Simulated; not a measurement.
All-electron atom: Nb2+ in [Kr] 4d3. All-electron calculation, Dirac Kohn-Sham, LDA (Slater exchange, Perdew-Wang correlation), spin-unpolarised, spherical densities, finite nucleus; open shells are shared between the two j in proportion to 2j + 1; Fermi nuclear charge, rms radius 4.324 fm. Program: a radial shooting solver on a logarithmic mesh with Libxc functionals.

Normalised radial functions P(r) = r R(r) (large component), r in bohr:

r           4d5/2
0.002759   0.0000
0.003161   0.0000
0.003621   0.0000
0.004148   0.0000
0.004753   0.0000
0.005445   0.0001
0.006239   0.0001
0.007147   0.0001
0.008189   0.0002
0.009382   0.0003
0.01075    0.0005
0.01231    0.0007
0.01411    0.0010
0.01616    0.0015
0.01852    0.0021
0.02122    0.0031
0.02431    0.0045
0.02785    0.0064
0.0319     0.0091
0.03655    0.0129
0.04188    0.0181
0.04798    0.0252
0.05497    0.0347
0.06298    0.0472
0.07215    0.0633
0.08266    0.0838
0.09546    0.1108
0.1094     0.1414
0.1253     0.1768
0.1436     0.2158
0.1645     0.2565
0.1884     0.2956
0.2159     0.3289
0.2473     0.3509
0.2834     0.3558
0.3246     0.3381
0.3719     0.2934
0.4261     0.2195
0.4882     0.1168
0.5593    -0.0108
0.6408    -0.1559
0.7342    -0.3083
0.8411    -0.4557
0.9637    -0.5852
1.104     -0.6855
1.265     -0.7482
1.449     -0.7699
1.66      -0.7517
1.902     -0.6984
2.179     -0.6175
2.497     -0.5184
2.86      -0.4113
3.277     -0.3061
3.755     -0.2119
4.302     -0.1349
4.928     -0.0780
5.646     -0.0404
6.469     -0.0185

4d5/2: eigenvalue -19.241 eV, 1 radial node at r = 0.553 bohr, <r> = 1.86 bohr, 90 % of the charge inside 2.93 bohr.

The run behind this took 0.1 s of wall time on one thread of Arm Neoverse V2. The host was shared, so the time is rough.
